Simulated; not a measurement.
Species: neutral astatine. Configuration: [Hg] 6p5.

All-electron calculation, scalar-relativistic Kohn-Sham, PBE, spin-unpolarised, spherical densities, finite nucleus; Fermi nuclear charge, rms radius 5.5391 fm; hard spherical wall at 2 bohr. Program: a radial shooting solver on a logarithmic mesh with Libxc functionals.

Energy parts (hartree):
part                       energy
total                 -22836.2651
kinetic                26188.3840
electron-nucleus      -57562.2926
Hartree                 8954.0167
exchange-correlation    -416.3732

Orbitals (lengths in bohr, moments of r in powers of bohr):
1s: occ. 2; eigenvalue (hartree) -3519.235; <r^2> 0.0003253; <1/r> 107.2
2s: occ. 2; eigenvalue (hartree) -635.3968; <r^2> 0.004912; <1/r> 25.21
2p: occ. 6; eigenvalue (hartree) -540.1390; <r^2> 0.004237; <1/r> 21.86
3s: occ. 2; eigenvalue (hartree) -152.6921; <r^2> 0.03153; <1/r> 9.334
3p: occ. 6; eigenvalue (hartree) -125.6557; <r^2> 0.03296; <1/r> 8.370
3d: occ. 10; eigenvalue (hartree) -99.26544; <r^2> 0.02734; <1/r> 7.830
4s: occ. 2; eigenvalue (hartree) -33.69298; <r^2> 0.1494; <1/r> 4.033
4p: occ. 6; eigenvalue (hartree) -24.85179; <r^2> 0.1722; <1/r> 3.604
4d: occ. 10; eigenvalue (hartree) -14.98588; <r^2> 0.1922; <1/r> 3.242
4f: occ. 14; eigenvalue (hartree) -4.19742; <r^2> 0.2139; <1/r> 2.856
5s: occ. 2; eigenvalue (hartree) -4.29780; <r^2> 0.7271; <1/r> 1.693
5p: occ. 6; eigenvalue (hartree) -1.85858; <r^2> 0.9269; <1/r> 1.453
5d: occ. 10; eigenvalue (hartree) 0.93564; <r^2> 1.221; <1/r> 1.207
5f: occ. 0; eigenvalue (hartree) 3.78569; <r^2> 1.547; <1/r> 1.027
6s: occ. 2; eigenvalue (hartree) 2.73506; <r^2> 1.748; <1/r> 1.099
6p: occ. 5; eigenvalue (hartree) 4.20533; <r^2> 1.749; <1/r> 1.140
6d: occ. 0; eigenvalue (hartree) 6.44562; <r^2> 1.663; <1/r> 1.216
7s: occ. 0; eigenvalue (hartree) 11.15655; <r^2> 1.671; <1/r> 1.309

The highest occupied level is 6p at 114.43 eV. The configuration is held as typed, so some empty levels lie below it. The electron density at the nucleus is 3.808e+06 e/bohr^3 (large components only). The pressure on the wall is 32800 GPa. Summed over all electrons, <r^2> = 38.29 bohr^2, which gives a Langevin (diamagnetic) susceptibility term of -30.3 x 10^-6 cm^3/mol. The density falls to 0.001 e/bohr^3 at r = 1.98 bohr.

Time and hardware: the calculation behind this took 0.15 s of wall time on one thread (processor not recorded).
